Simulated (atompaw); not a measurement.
**Logarithmic derivatives: nobelium, PAW (atompaw)**

atompaw 4.2.0.5 input, output lines left out:

```
No 102
GGA-PBE scalarrelativistic loggrid 2001 logderivrange -7 5 301
7 7 6 5 0 0
7 1 0
6 2 1
5 3 13
0 0 0
c
c
c
c
c
v
v
c
c
c
c
v
v
c
c
c
v
c
c
2
2.90 2.30 2.10 1.80
n
n
y
5.1
n
custom rrkj vanderbiltortho sinc
bessel
1.35
1.75
2.25
2.90
2.90
2.90
```

The phase is arctan(r·u′/u) with u = r·R(r), unwrapped; energies in Ry, scanned from -7 to 5 Ry. A pole is an energy at which the radial function vanishes at the test radius. The pseudo phase is shifted by a multiple of π to meet the all-electron one at the reference energy, and phase errors are pseudo minus all-electron; the curves can meet again beyond the range given. Levels narrower than the energy grid can be missing from the lists of poles.

```csv
channel,radius (bohr),reference energy (Ry),"poles, all-electron","poles, pseudo",unbroken range about the reference energy with phases within 0.05 rad,phase error 1 Ry above the reference energy (rad)
s,2.92,-0.37,"-5.03, 1.76","-5.03, 1.76",below 4.9,-0.000
p,2.92,-0.08,"-2.02, 3.78","-2.02, 4.37",below 1.0,+0.041
d,2.92,-0.10,0.78,0.75,below 2.5,-0.009
```

Phases in the d channel:

```csv
E (Ry),all-electron,pseudo
-7.00,1.440,1.439
-6.76,1.437,1.437
-6.52,1.435,1.434
-6.28,1.432,1.432
-6.04,1.429,1.429
-5.80,1.426,1.426
-5.56,1.423,1.422
-5.32,1.420,1.419
-5.08,1.416,1.415
-4.84,1.412,1.411
-4.60,1.408,1.407
-4.36,1.403,1.402
-4.12,1.398,1.397
-3.88,1.392,1.391
-3.64,1.386,1.384
-3.40,1.379,1.377
-3.16,1.371,1.369
-2.92,1.362,1.360
-2.68,1.351,1.349
-2.44,1.339,1.337
-2.20,1.324,1.322
-1.96,1.306,1.304
-1.72,1.284,1.281
-1.48,1.254,1.251
-1.24,1.213,1.210
-1.00,1.152,1.147
-0.76,1.048,1.043
-0.52,0.834,0.829
-0.28,0.267,0.264
-0.04,-0.744,-0.745
0.20,-1.242,-1.245
0.44,-1.438,-1.443
0.68,-1.541,-1.548
0.92,-1.609,-1.617
1.16,-1.661,-1.671
1.40,-1.707,-1.720
1.64,-1.753,-1.769
1.88,-1.803,-1.824
2.12,-1.864,-1.893
2.36,-1.947,-1.987
2.60,-2.071,-2.132
2.84,-2.283,-2.384
3.08,-2.686,-2.848
3.32,-3.334,-3.488
3.56,-3.884,-3.957
3.80,-4.180,-4.210
4.04,-4.340,-4.353
4.28,-4.437,-4.442
4.52,-4.502,-4.504
4.76,-4.548,-4.549
5.00,-4.584,-4.584
```

Time and hardware: the atompaw run behind this took 18 s (wall time) on one thread (processor not recorded).
